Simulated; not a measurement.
Problem. Bh3+, 104 electrons, occupied as [Rn] 5f14 6d4. Method: non-relativistic Kohn-Sham, Tao-Mo meta-GGA, spin-polarised, spherical densities, point nucleus; open shells are filled with parallel spins first (spin-orbit coupling, left out, can overturn this in heavy ions); meta-GGA in the generalised Kohn-Sham scheme; relativity is left out, which matters for an element this heavy; computed with a radial shooting solver on a logarithmic mesh with Libxc functionals. Some entries of the table are withheld. Estimate them.

| orbital | occ. | eigenvalue (hartree) | <1/r> (bohr^-1) | r(max) (bohr) |
|---|---|---|---|---|
| 1s down | 1 | -5054.827 | 106.5 | 0.009377 |
| 1s up | 1 | -5054.826 | 106.5 | 0.009377 |
| 2s up | 1 | -904.7111 | 25.40 | 0.05053 |
| 2s down | 1 | -904.7057 | 25.40 | 0.05053 |
| 2p up | 3 | -879.4481 | 25.45 | 0.03905 |
| 2p down | 3 | -879.4441 | 25.45 | 0.03905 |
| 3s up | 1 | -240.4190 | 10.14 | 0.1353 |
| 3s down | 1 | -240.4174 | 10.14 | 0.1353 |
| 3p up | 3 | -227.7112 | 10.11 | 0.1264 |
| 3p down | 3 | -227.7096 | 10.11 | 0.1264 |
| 3d up | 5 | -204.1341 | 10.08 | 0.09788 |
| 3d down | 5 | -204.1308 | 10.08 | 0.09788 |
| 4s up | 1 | -66.50076 | 4.736 | 0.2893 |
| 4s down | 1 | -66.49866 | 4.736 | 0.2893 |
| 4p up | 3 | -60.32642 | 4.667 | 0.2849 |
| 4p down | 3 | -60.32380 | 4.667 | 0.2849 |
| 4d up | 5 | -48.78677 | 4.538 | 0.2709 |
| 4d down | 5 | -48.78298 | 4.538 | 0.2709 |
| 4f up | 7 | -32.56289 | 4.350 | 0.2234 |
| 4f down | 7 | -32.55905 | 4.350 | 0.2234 |
| 5s up | 1 | -16.12727 | 2.299 | 0.5722 |
| 5s down | 1 | -16.12122 | 2.299 | 0.5723 |
| 5p up | 3 | -13.50007 | 2.214 | 0.5828 |
| 5p down | 3 | -13.49439 | 2.214 | 0.5829 |
| 5d up | 5 | -8.77813 | 2.030 | 0.6061 |
| 5d down | 5 | -8.77203 | 2.030 | 0.6063 |
| 6s up | 1 | -3.21903 | 0.9913 | 1.196 |
| 6s down | 1 | -3.14499 | 1.003 | 1.188 |
| 5f up | 7 | (1) | 1.645 | 0.6636 |
| 5f down | 7 | (2) | 1.652 | 0.6634 |
| 6p up | 3 | -2.42730 | 0.8980 | 1.285 |
| 6p down | 3 | -2.33750 | 0.9102 | 1.273 |
| 6d up | 4 | -1.22595 | 0.6868 | 1.566 |
| 6d down | 0 | -1.11223 | 0.6913 | 1.549 |
| 7s up | 0 | -0.90668 | 0.4258 | 2.732 |
| 7p up | 0 | -0.70952 | 0.3705 | 3.112 |

Solution. 
(1) 5f up eigenvalue (hartree): -2.90583
(2) 5f down eigenvalue (hartree): -2.88989

Time and hardware: the run behind this took 0.27 s of wall time on one thread (processor not recorded).
